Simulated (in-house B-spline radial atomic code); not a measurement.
Ionising Th2+ with different functionals

Computed with a B-spline radial code for spherical atoms: four-component Dirac-Coulomb Hamiltonian, Fermi nucleus of rms radius 5.7848 fm, spin-restricted, spherical fractional occupations for the functionals. The ionisation energy is the difference of two self-consistent energies, [Rn] 5f1 6d1 → [Rn] 5f1, without Breit or QED terms; ε is the level of the shell that loses the electron (mean over j). The electron is taken from both j subshells in proportion to 2j + 1, so the result is a j average, not the step between ground levels.

Hybrids are left out here: with spherical fractional occupations of an open shell their exact exchange keeps a self-interaction that integer-occupation calculations don't have.

| method | rung | ΔSCF (eV) | -ε(6d) (eV) |
| --- | --- | --- | --- |
| LDA VWN5 | LDA | 17.70 | 13.93 |
| relativistic LDA | LDA | ? | ? |
| LDA PW92 | LDA | 17.70 | 13.93 |
| LDA exchange-only | LDA | 16.55 | 12.81 |
| PBE | GGA | 17.51 | 13.71 |
| PBEsol | GGA | 17.47 | 13.69 |
| BLYP | GGA | 17.47 | 13.66 |
| RPBE | GGA | 17.46 | 13.65 |
| PW91 | GGA | 17.57 | 13.76 |
| BP86 | GGA | 17.56 | 13.81 |
| AM05 | GGA | ? | ? |
| OLYP | GGA | 17.41 | 13.54 |

**Question.** What does AM05 give?

**Answer.** ΔSCF 17.42 eV, and -ε(6d) = 13.65 eV.

**Question.** What does relativistic LDA give?

**Answer.** ΔSCF 17.72 eV, and -ε(6d) = 13.94 eV.

**Question.** How do they compare with the NIST value?

**Answer.** NIST lists 18.32 eV ± 0.05 (semi-empirical, ground level to ground level). Errors run from -1.77 to -0.60 eV. The correlated functionals all miss on the same side by more than they spread, so the cause is common to them (Breit-QED terms, spin polarisation, the choice among j levels, multiplet and fine-structure energies, or a listed next ion that isn't the cheapest removal here) and closeness doesn't rank the functionals.

Run times: 12 timed runs behind this needed 2.5 to 2.7 s of wall time each (median 2.6 s), on one thread (processor not recorded).
